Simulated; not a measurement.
Harmonic frequencies (cm⁻¹) at PBE0-D4/def2-TZVP from the program: 29, 44, 48, 101, 164, 336, 354, 432, 547, 553, 579, 618, 750, 758, 793, 867, 941, 1128, 1894, 1908, 1944, 1951, 2157, 2158.

Each molecule was computed in one conformer, which needn't be the lowest.

(1) Which molecule is it?
A. `NC/N=C/S`
B. `BO[SiH2]C#C`
C. `[AlH2][O][SiH2][AlH2]`
D. `[SiH3]BO[SiH3]`

Results:

(1) C.

Wall-clock times of runs on species here: PBE0-D4/def2-TZVP vibrational analysis (4 runs), 2.1 to 3.1 min each. They ran on 2 to 4 threads of Arm Neoverse V2 or Intel Xeon Platinum 8488C (where recorded). Some shared hosts; development build.
